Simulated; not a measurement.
A set of 12 reactions (group exchange), with CCSD(T)/CBS values in kJ/mol:

```
                                                                           reaction      ΔE
                              `CC[Si]C` + `N[SiH](O)F` → `CC[Si](N)(O)F` + `C[SiH]`    -7.0
`C/C=C(\F)[SiH3]` + `CO[Si](N)(O)[SiH3]` → `N[Si](O)([SiH3])O[SiH3]` + `C/C=C(/C)F`  -187.4
 `[Cl][GeH2][GeH3]` + `[SiH3][GeH2][SiH3]` → `[SiH3][GeH2][SiH2][GeH2][GeH3]` + HCl    33.9
                             `CCC(C)C` + `Cl[SiH]1CS1` → `C[Si]1(Cl)CS1` + `CC(C)C`   -56.3
         `[CH3][GeH]([Cl])[SeH]` + `C=C(C)O` → `C/C(O)=C\[SeH]` + `[CH3][GeH2][Cl]`   115.8
                                            `CBSCC` + `CC(C)F` → `CBC(C)F` + `CCSC`   125.4
                          `BCC(O)[SiH3]` + `CO[SiH3]` → `BCO[SiH3]` + `CC(O)[SiH3]`     0.2
                        `O[SiH2][CH2][GeH3]` + `BOC` → `BO[CH2][GeH3]` + `C[SiH2]O`    19.0
                            2 `[Cl][GeH2][GeH3]` → `[GeH3][GeH2][GeH2][GeH3]` + Cl₂   264.6
                     `C[C@H]1[SiH2][C@@H]1C#N` + `COCF` → `N#CCOCF` + `CC1C[SiH2]1`    32.5
                                `ClC[SiH2][TeH]` + `NCS` → `SC[TeH]` + `N[SiH2]CCl`   -28.2
                          `F[SiH](F)S` + `CC(O)(F)CO` → `O[SiH](F)S` + `CC(O)(F)CF`    39.0
```

Gas-phase electronic energies from the program, PBE0-D4/def2-TZVP geometries. CBS: MP2 limit from def2 TZ/QZ plus the TZ coupled-cluster correction, frozen cores. This one scheme is used for every species. Double bonds are as drawn, so ΔE can hold a change between cis and trans. DFT in def2-TZVPP. B3LYP here is the variant with VWN-RPA as its local correlation; programs differ in this. Elements past krypton have def2 core potentials. For Ge, Se, Te outer-core shells are correlated without core-valence functions, which leaves a few kJ/mol of doubt a bond. Scalar relativity is left out up to krypton. One conformer a species, not always the lowest.

**Question.** Give the mean, mean absolute and largest difference (level minus CCSD(T)/CBS, kJ/mol) for: PBE-D4, PBE0-D4, ωB97X-V, B2PLYP, r2SCAN, B3LYP, HF/def2-TZVPP, MP2/def2-TZVPP, CCSD/def2-TZVPP, CCSD(T)/def2-TZVPP, HF/def2-QZVPP, MP2/def2-QZVPP, HF/CBS(def2), MP2/CBS(def2). (Estimate.)

**Answer.** Computed: 
```json
{"level": "PBE-D4", "mean": "-0.2", "mean absolute": "6.0", "largest": "17.8"}
{"level": "PBE0-D4", "mean": "0.7", "mean absolute": "3.2", "largest": "13.1"}
{"level": "ωB97X-V", "mean": "1.2", "mean absolute": "4.4", "largest": "11.8"}
{"level": "B2PLYP", "mean": "1.8", "mean absolute": "3.6", "largest": "16.1"}
{"level": "r2SCAN", "mean": "1.8", "mean absolute": "4.3", "largest": "9.6"}
{"level": "B3LYP", "mean": "1.7", "mean absolute": "5.3", "largest": "23.2"}
{"level": "HF/def2-TZVPP", "mean": "6.5", "mean absolute": "11.6", "largest": "52.8"}
{"level": "MP2/def2-TZVPP", "mean": "1.8", "mean absolute": "3.7", "largest": "17.2"}
{"level": "CCSD/def2-TZVPP", "mean": "0.7", "mean absolute": "2.3", "largest": "10.6"}
{"level": "CCSD(T)/def2-TZVPP", "mean": "0.4", "mean absolute": "1.5", "largest": "5.1"}
{"level": "HF/def2-QZVPP", "mean": "6.6", "mean absolute": "11.6", "largest": "52.8"}
{"level": "MP2/def2-QZVPP", "mean": "1.6", "mean absolute": "3.9", "largest": "14.2"}
{"level": "HF/CBS(def2)", "mean": "6.6", "mean absolute": "11.6", "largest": "52.8"}
{"level": "MP2/CBS(def2)", "mean": "1.4", "mean absolute": "3.8", "largest": "12.1"}
```

The largest T1 diagnostic in the set is 0.014, for `BOC` (customary mark 0.02).

CCSD(T)/CBS is a level of theory with its own doubt, and the functionals carry their triple-zeta basis error, so these figures describe this set and don't rank the functionals.

Wall-clock times of runs on species here (2 to 17 atoms): PBE-D4/def2-TZVPP single point (46 runs), 0.25 to 24 s each on 2 to 4 threads, plus one NVIDIA H100 GPU for 7 of the runs; PBE0-D4/def2-TZVPP single point (46 runs), 0.2 to 21 s each on 2 to 4 threads, plus one NVIDIA H100 GPU for 7 of the runs; CCSD(T)/def2-QZVPP single point (5 runs), 0.95 s to 3.9 min each on 2 threads, plus one NVIDIA H100 GPU for 2 of the runs; MP2/def2-QZVPP single point (41 runs), 5 to 58 s each on 2 to 4 threads, plus one NVIDIA H100 GPU for 7 of the runs; CCSD(T)/def2-TZVPP single point (46 runs), 0.25 s to 9.5 min each on 2 to 4 threads, plus one NVIDIA H100 GPU for 8 of the runs; PBE0-D4/def2-TZVP vibrational analysis (32 runs), 1.5 s to 4.9 min each on 2 to 4 threads, plus one NVIDIA H100 GPU for one of the runs. They ran on various AMD EPYC, Arm Neoverse and Intel Xeon processors (where recorded). Some hosts and some GPUs were shared, and the program was a development build.
